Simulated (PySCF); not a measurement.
CH3ClF2OSi, SMILES OC[Si](F)(F)Cl.

Geometry optimised at B3LYP-D3(BJ)/def2-SVP. This is a generated structure with no PubChem entry under its InChIKey; it may be hypothetical. Other conformers were not sampled.

Two levels are set side by side: PBE/def2-TZVP (PySCF) and B3LYP/def2-TZVP (PySCF). Same geometry, gas phase. Differences are taken from unrounded values.

```tsv
quantity	PBE
orbital gap (eV)	6.02
highest occupied level (eV)	-6.72
lowest empty level (eV)	-0.70
dipole moment (D)	1.65
mean polarisability (bohr³)	51.6
```

Problem. These are the PBE values. What does B3LYP give? (Estimate from the structure and the level; the computed values follow.)

Solution. 
```
quantity                     B3LYP  PBE minus B3LYP
---------------------------  -----  ---------------
orbital gap (eV)              8.07            -2.06
highest occupied level (eV)  -8.11             1.40
lowest empty level (eV)      -0.04            -0.66
dipole moment (D)             1.69            -0.05
mean polarisability (bohr³)   49.5              2.1
```

Without exact exchange PBE keeps part of each electron's self-repulsion, which lifts occupied levels and narrows the gap. PBE's more diffuse valence density responds more strongly to a field. Differences between two approximate levels are no errors against the true value.

Rough cost on one machine, each run with all the roots and properties that it gave: B3LYP against PBE within a factor of 2.
